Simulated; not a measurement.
Task: Coulomb parameter of the 6d shell of neutral meitnerium in the model configuration [Rn] 5f14 6d8 7s1, as a second difference U = [E(n + 0.5) + E(n - 0.5) - 2 E(n)] / (0.5)^2 with all orbitals relaxed. "Bare": the charge of the atom changes with n. "Screened": the 7s shell takes up the change at fixed total charge, which measures U(6d,6d) + U(7s,7s) - 2 U(6d,7s). All-electron calculation, scalar-relativistic Kohn-Sham, BLYP, spin-unpolarised, spherical densities, point nucleus. Program: a radial shooting solver on a logarithmic mesh with Libxc functionals. Estimate both.

Result: U(bare) = 8.173 eV, U(screened by 7s) = 0.336 eV, against the Slater integral F0(6d,6d) = 12.137 eV with frozen orbitals. The step up makes a negative ion, whose loosely bound charge lowers the bare value.

Time and hardware: 5 timed runs behind this needed 0.21 to 0.22 s of wall time each (median 0.21 s), on one thread (processor not recorded).
